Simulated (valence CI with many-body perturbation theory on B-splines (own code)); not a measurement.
## Which ion has this spectrum?

A relativistic CI+MBPT calculation for an atom or ion with 5 electrons gives these levels (eV):

```csv
J,Parity,E,g
1/2,odd,0.0,0.59
1/2,even,380.8,1.96
3/2,odd,3476.9,1.28
3/2,even,3747.7,1.59
5/2,even,3790.8,1.28
1/2,even,3889.8,1.28
3/2,even,3890.1,0.96
3/2,odd,4279.8,1.29
5/2,even,7242.7,1.40
1/2,even,7385.0,1.91
3/2,even,7385.5,1.15
3/2,odd,7690.4,1.42
5/2,odd,7711.5,1.14
1/2,odd,7789.2,0.59
```

The energies are calculated, and their last digits are not significant.

Task: Which is it?
A. Ac84+
B. U87+
C. Th85+
D. Fr82+

Result: A. Ac84+, ground level (2s^2 2p1/2) J=1/2.

The calculation behind this took 33 s on one thread of AMD EPYC 9R45 (Zen 5). The host was shared with other jobs, which can slow a run.
